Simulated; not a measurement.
The gold ion Au44+, configuration [Ar] 3d10 4s2 4p4 5p1 (not the ground configuration).

All-electron calculation, scalar-relativistic Kohn-Sham, LDA (Slater exchange, Perdew-Wang correlation), spin-polarised, spherical densities, finite nucleus; open shells are filled with parallel spins first (spin-orbit coupling, left out, can overturn this in heavy ions); Fermi nuclear charge, rms radius 5.4371 fm. Program: a radial shooting solver on a logarithmic mesh with Libxc functionals.

Energy parts (hartree):
part                       energy
total                 -17664.2006
kinetic                19901.2015
electron-nucleus      -40901.2896
Hartree                 3600.2515
exchange-correlation    -264.3641

Orbitals (lengths in bohr, moments of r in powers of bohr; <r^-3> diverges for s and p1/2; r(90%) holds 90 % of the orbital's charge):
| orbital | occ. | eigenvalue (hartree) | <r^4> | <r> | r(90%) | <r^-3> |
|---|---|---|---|---|---|---|
| 1s up | 1 | -3045.612 | 4.258e-07 | 0.01688 | 0.0309 | - |
| 1s down | 1 | -3045.504 | 4.258e-07 | 0.01688 | 0.0309 | - |
| 2s up | 1 | -603.5823 | 0.00006204 | 0.07111 | 0.110 | - |
| 2s down | 1 | -603.5163 | 0.00006204 | 0.07111 | 0.110 | - |
| 2p up | 3 | -533.1589 | 0.00005018 | 0.06418 | 0.105 | 25510 |
| 2p down | 3 | -533.0698 | 0.00005018 | 0.06418 | 0.105 | 25510 |
| 3s up | 1 | -200.6221 | 0.002112 | 0.1815 | 0.266 | - |
| 3s down | 1 | -200.5246 | 0.002108 | 0.1815 | 0.265 | - |
| 3p up | 3 | -180.0877 | 0.002269 | 0.1819 | 0.271 | 6045 |
| 3p down | 3 | -179.9805 | 0.002264 | 0.1819 | 0.271 | 6047 |
| 3d up | 5 | -158.7801 | 0.001680 | 0.1640 | 0.253 | 755.3 |
| 3d down | 5 | -158.6823 | 0.001676 | 0.1639 | 0.253 | 755.7 |
| 4s up | 1 | -94.30929 | 0.03070 | 0.3640 | 0.514 | - |
| 4s down | 1 | -93.95654 | 0.03065 | 0.3638 | 0.514 | - |
| 4p up | 3 | -86.61760 | 0.03546 | 0.3749 | 0.534 | 2010 |
| 4p down | 1 | -86.26165 | 0.03540 | 0.3747 | 0.534 | 2012 |
| 5p up | 1 | -51.01159 | 0.2815 | 0.6386 | 0.889 | 898.4 |
| 5p down | 0 | -50.65784 | 0.2829 | 0.6392 | 0.890 | 898.1 |

The highest occupied level is 5p up at -1388.1 eV. Summed over all electrons, <r^2> = 2.052 bohr^2, which gives a Langevin (diamagnetic) susceptibility term of -1.63 x 10^-6 cm^3/mol. The density falls to 0.001 e/bohr^3 at r = 1.26 bohr. Spin moment in Bohr magnetons: 3.

The run behind this took 0.16 s on one thread (processor not recorded).
